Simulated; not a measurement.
Results of a calculation; reference values are marked as such.
Sc+, configuration [Ar] 3d0.5 4s1 4p0.5 (fractional occupations, a model configuration).

Code: a radial shooting solver on a logarithmic mesh with Libxc functionals. Model: non-relativistic Kohn-Sham, PBE, spin-unpolarised, spherical densities, point nucleus.

Energy parts (eV):
total: -20681.969
kinetic: 20662.861
electron-nucleus: -48764.496
Hartree: 8463.839
exchange-correlation: -1044.172

Orbitals (lengths in bohr, moments of r in powers of bohr; r(90%) holds 90 % of the orbital's charge):
orbital,occ.,eigenvalue (eV),<r^2>,r(90%),<r>
1s,2,-4381.209,0.007271,0.131,0.07360
2s,2,-480.3059,0.1416,0.538,0.3461
2p,6,-398.4463,0.1176,0.508,0.3086
3s,2,-64.6521,1.330,1.61,1.075
3p,6,-43.6908,1.570,1.78,1.156
3d,0.5,-12.6440,3.141,2.68,1.562
4s,1,-10.7557,12.10,4.79,3.268
4p,0.5,-7.1715,17.67,5.83,3.941
4d,0,-2.9537,45.40,9.39,6.282

The highest occupied level is 4p at -7.172 eV. The density falls to 0.001 e/bohr^3 at r = 4.56 bohr. The electron density at the nucleus is 6190 e/bohr^3. Summed over all electrons, <r^2> = 35.59 bohr^2, which gives a Langevin (diamagnetic) susceptibility term of -28.2 x 10^-6 cm^3/mol. Virial ratio -V/T = 2.00092.

Run time: the calculation behind this took 0.11 s of wall time on one thread (processor not recorded).
